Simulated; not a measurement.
Reaction (isomerisation): `[AlH2][NH][SiH2]CCl` → `[NH2][AlH][CH2][SiH2]Cl`

Isolated molecules relaxed with PBE0-D4/def2-TZVP; ΔE leaves out vibrations. CCSD(T)/CBS adds triple-zeta CCSD(T) − MP2 to the extrapolated MP2 energy (def2 sets, frozen cores). DFT in def2-TZVPP. One conformer a species, not always the lowest. Close contacts that the SMILES don't draw, and that count in the energies: Cl···Al 2.61 Å in `[AlH2][NH][SiH2]CCl`.

`[AlH2][NH][SiH2]CCl`:

Z-matrix (Å, degrees):
```
Al
Cl 1 2.607
N 1 1.824 2 89.3
H 1 1.584 2 94.3 3 117.9
H 1 1.587 2 104.3 3 -117.1
C 2 1.807 1 100.5 3 -2.7
Si 3 1.700 1 118.8 2 28.4
H 3 1.011 1 116.7 2 -117.1
H 6 1.090 2 105.7 1 102.4
H 6 1.090 2 105.6 1 -141.6
H 7 1.488 3 113.8 1 -164.4
H 7 1.486 3 112.2 1 69.4
```

`[NH2][AlH][CH2][SiH2]Cl`:

```xyz
12

N     0.129    0.738   -2.058
Al   -1.072   -0.074   -1.056
C    -0.530   -0.860    0.655
Si    0.716    0.076    1.640
Cl    2.488    0.219    0.573
H     1.101    0.836   -1.812
H    -0.058    1.167   -2.950
H    -2.568   -0.139   -1.571
H    -0.129   -1.864    0.467
H    -1.426   -0.992    1.275
H     0.268    1.465    1.914
H     1.080   -0.572    2.925
```

(1) Is it downhill or uphill in electronic energy at CCSD(T)/CBS, and by how much? (Best estimate.)

(2) What do these levels give: PBE0-D4, PBE0, CCSD(T)/def2-TZVPP, MP2/def2-QZVPP, SCS-MP2/def2-QZVPP, MP2/CBS(def2)? (An estimate is asked.)

Largest T1 diagnostic among the species: 0.011.

## Answers

(1) Computed: Downhill: ΔE = -124.5 kJ/mol.

(2) The calculation gave: PBE0-D4 -123.9, PBE0 -126.5, CCSD(T)/def2-TZVPP -122.2, MP2/def2-QZVPP -129.3, SCS-MP2/def2-QZVPP -124.9, MP2/CBS(def2) -130.4 kJ/mol.

The D4 term adds +5.7 kJ/mol with B3LYP and +2.6 kJ/mol with PBE0; it sums over pairs of atoms, weighted by their polarisabilities, and B3LYP, whose exchange is more repulsive, gets the larger term.

B3LYP here is the variant with VWN-RPA as its local correlation; programs differ in this.

Wall times of runs on species here (12 atoms): PBE0-D4/def2-TZVPP single point (2 runs), 3.1 s each; MP2/def2-QZVPP single point (2 runs), 21 to 23 s each; PBE0-D4/def2-TZVP relaxation (2 runs), 34 to 61 s each; CCSD(T)/def2-TZVPP single point (2 runs), 1.8 to 2 min each; PBE0-D4/def2-TZVP vibrational analysis, 2.5 min. They ran on 4 threads of Intel Xeon Platinum 8488C. The hosts were shared with other jobs. The program was a development build.
